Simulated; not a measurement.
```yaml
crystal:
  periodic: [false, false, false]
  atoms:
    - {symbol: C, position_ang: [-0.852996, -0.111397, 1.091177]}
    - {symbol: N, position_ang: [0.052667, -0.249016, -0.006814]}
    - {symbol: B, position_ang: [0.766463, -0.891588, -0.959630]}
    - {symbol: C, position_ang: [0.794051, 0.646553, -0.818574]}
    - {symbol: F, position_ang: [0.029398, 1.443072, -1.660951]}
    - {symbol: H, position_ang: [-0.363870, 0.396656, 1.927158]}
    - {symbol: H, position_ang: [-1.186866, -1.096352, 1.418341]}
    - {symbol: H, position_ang: [-1.723046, 0.477121, 0.791622]}
    - {symbol: H, position_ang: [1.020980, -1.947069, -1.428094]}
    - {symbol: H, position_ang: [1.546321, 1.280822, -0.351236]}
basis:
  gaussian: {orbitals: def2-SVP, nuclear_model: gaussian}
hamiltonian: {xc: {name: r2SCAN0}, dispersion: d4}
charge: 1
output: {forces: true}
```

```sh
$ dft run in.yaml --threads 2 --pin off --events-out ev --progress --plain --max-ram 4352MiB
```

Output, abridged:

```
Error: YAML parse error: error: line 17 column 1: unknown field `charge`, expected one of crystal, accuracy, basis, kpoints, hamiltonian, magnetization, projection, total_charge, correlation, batch, efield, external_charges, scf, relax, neb, saddle, md, ramp, phonons, dielectric, real_time, elastic, magnetic_configurations, gw, evaluate, workflow, output, checkpoint, execution
15 |   gaussian: {orbitals: def2-SVP, nuclear_model: gaussian}
16 | hamiltonian: {xc: {name: r2SCAN0}, dispersion: d4}
17 | charge: 1
18 | output: {forces: true}
```

Q: Something in this input is off. What?

A: The input holds a key that doesn't belong there. The input was rejected before any iteration.
